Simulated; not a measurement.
Reactions of C₃H₄F₂O, SMILES `C=CC(O)(F)F`.

Gas-phase electronic energies from the program, PBE0-D4/def2-TZVP geometries. CCSD(T)/CBS adds triple-zeta CCSD(T) − MP2 to the extrapolated MP2 energy (def2 sets, frozen cores). This one scheme is used for every species, atoms too. Functionals use def2-TZVPP. Open shells (•) are unrestricted, without spin–orbit coupling. Spin–orbit coupling would lower the free atoms: a little for C, F, O. For Ti outer-core shells are correlated without core-valence functions, so the limit isn't a true one: a few kJ/mol of doubt a bond, and 10 to 20 or more in all where bonds break to atoms. Scalar relativity is left out up to krypton. One conformer a species, not always the lowest.

```tsv
reaction	ωB97M-V (kJ/mol)	HF/CBS(def2) (kJ/mol)	B2PLYP (kJ/mol)	CCSD(T)/CBS(def2) (kJ/mol)
`C=CC(O)(F)F` + H–F → `C=CC(F)(F)F` + H₂O	5	-3	5	8
`C=CC(O)(F)F` + HCl → `C=CC(F)(F)Cl` + H₂O	42	58	41	36
`C=CC(O)(F)F` → `CO/C(F)=C/F`	132	133	127	137
`C=CC(O)(F)F` → 3 C• + 2 F• + 4 H• + O•	4186	2938	4126	4168
`C=CC(O)(F)F` → `FC[C@@H]1O[C@H]1F`	118	129	118	122
`C=CC(O)(F)F` + H₂ → `C=CC(O)F` + H–F	-33	-40	-41	-47
`C=CC(O)(F)F` + `[OH][Ti]([Cl])([Cl])[Cl]` → `C=C[O][Ti]([Cl])([Cl])[Cl]` + `OC(F)F`	30	21	14	25
`C=CC(O)(F)F` + `O[SiH2]N[SiH3]` → `C=C[SiH2]N[SiH2]O` + `OC(F)F`	-22	-20	-23	-24
`C=CC(O)(F)F` + `N[SiH3]` → `OC(F)(F)N[SiH3]` + `C=C`	0	-3	3	4
`C=CC(O)(F)F` + H–F → `OC(F)(F)F` + `C=C`	8	-15	8	20
```

Largest T1 diagnostic: 0.024, for `[OH][Ti]([Cl])([Cl])[Cl]`.

Wall times of runs on species here (2 to 15 atoms): PBE0-D4/def2-TZVPP single point (19 runs), 0.05 to 4.2 s each on 2 to 4 threads, plus one NVIDIA H100 GPU for 2 of the runs; CCSD(T)/def2-TZVPP single point (19 runs), 0.1 s to 4 min each on 2 to 4 threads, plus one NVIDIA H100 GPU for 2 of the runs. They ran on various AMD EPYC, Arm Neoverse and Intel Xeon processors (where recorded). Some hosts and some GPUs were shared, and the program was a development build.
